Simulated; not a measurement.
Ionisation ladder of neon, from Ne I to Ne III. Each ion is in the ground configuration listed by NIST, and IE = E(next ion) - E(this ion). Calculated with a radial shooting solver on a logarithmic mesh with Libxc functionals: non-relativistic Kohn-Sham, PBE, spin-polarised, spherical densities, point nucleus; open shells are filled with parallel spins first.

species  configuration  E (hartree)  IE, Delta-SCF (eV)  <r> HOMO (bohr)  IE, NIST (eV)  kind  error (eV)
Ne I              [Ne]   -128.86643              21.985            0.982         21.565  exp.      +0.420
Ne II     [He] 2s2 2p5   -128.05851              41.385            0.893         40.963  exp.      +0.422
Ne III    [He] 2s2 2p4   -126.53765              63.323            0.827         63.423  exp.      -0.100

Reference values: NIST Atomic Spectra Database (exp. = measured, semi-emp. = semi-empirical, theory = theoretical value adopted there). The ionisation energy per charge of the ion left behind rises most, in proportion, at Ne III ([He] 2s2 2p4), from 20.692 to 21.108 eV. Against the entries that are not theoretical the mean signed error is +0.9 % and the largest +1.9 %. Open shells are spherical and high-spin; term and fine-structure splittings are not resolved.

Timing: 4 timed runs behind this needed 0.1 to 5.4 s of wall time each, on one thread (processor not recorded).
